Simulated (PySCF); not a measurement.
Isomers of C5H12N2Si. Level of theory: PBE0-D3(BJ)/def2-SVP geometry optimisation, gas phase in PySCF. Energies are electronic, without zero-point or thermal terms, for one conformer each. No frequencies were run at this level. Point groups hold within 0.08 Å.

Task: Rank from lowest to highest electronic energy at this level (kJ/mol).
A. `[CH2:1]=[CH:2][CH2:3][N:4]([SiH3:5])/[N:6]=[CH:7]/[CH3:8]` with C1–C2–C3–N4 -123°, C2–C3–N4–Si5 80°, C3–N4–N6–C7 171°
B. `[CH3:1][SiH:2]([CH3:3])[N:4]1[CH2:5][CH2:6][CH:7]=[N:8]1` with C1–Si2–N4–C5 38°, Si2–N4–C5–C6 173°, N4–C5–C6–C7 -16°, C5–C6–C7–N8 12°, Si2–N4–N8–C7 -169°
C. `[CH3:1]/[N:2]=[CH:3]/[C@@H:4]1[CH2:5][NH:6][SiH2:7][CH2:8]1` with N2–C3–C4–C5 -123°, C3–C4–C5–N6 -80°, C4–C5–N6–Si7 -28°, C5–N6–Si7–C8 6°, N6–Si7–C8–C4 17°
D. `[CH2:1]=[CH:2][CH2:3][C@H:4]1[CH2:5][NH:6][SiH2:7][NH:8]1` with C1–C2–C3–C4 -121°, C2–C3–C4–C5 62°, C3–C4–C5–N6 160°, C4–C5–N6–Si7 -31°, C5–N6–Si7–N8 12°, N6–Si7–N8–C4 12°

Result: D (0.0), B (10.9), C (30.8), A (195.9).

As drawn, the lowest has an N–H bond, which the highest lacks; the highest has a C=N bond and an N–N linkage, which the lowest lacks.

```csv
SMILES,E (Eh),E rel (kJ/mol),dipole (D),point group,"A, B, C (MHz)"
C=CC[C@H]1CN[SiH2]N1,-595.97589,0.0,0.52,C1,"4544, 895.5, 793.8"
C[SiH](C)N1CCC=N1,-595.97174,10.9,1.99,C1,"3185, 1178, 919.2"
C/N=C/[C@@H]1CN[SiH2]C1,-595.96418,30.8,1.20,C1,"3439, 933.5, 888.1"
C=CCN([SiH3])/N=C/C,-595.90127,195.9,0.70,C1,"2507, 971.9, 768.3"
```

Task: As an exercise, what shares would exp(−E/RT) give at 298.15 K from these electronic energies alone (no entropy, no degeneracies)?

Result: RT = 2.479 kJ/mol: C=CC[C@H]1CN[SiH2]N1 98.8 %, C[SiH](C)N1CCC=N1 1.2 %, C/N=C/[C@@H]1CN[SiH2]C1 under 0.1 %, C=CCN([SiH3])/N=C/C under 0.1 %.

Run times: 4 timed runs behind this (PBE0-D3(BJ)/def2-SVP geometry optimisation; inputs of 20 atoms) took 1.7 to 3.6 min of wall time each, on one thread of AMD EPYC or Arm Neoverse V2. The hosts were shared with other jobs, which can slow a run.
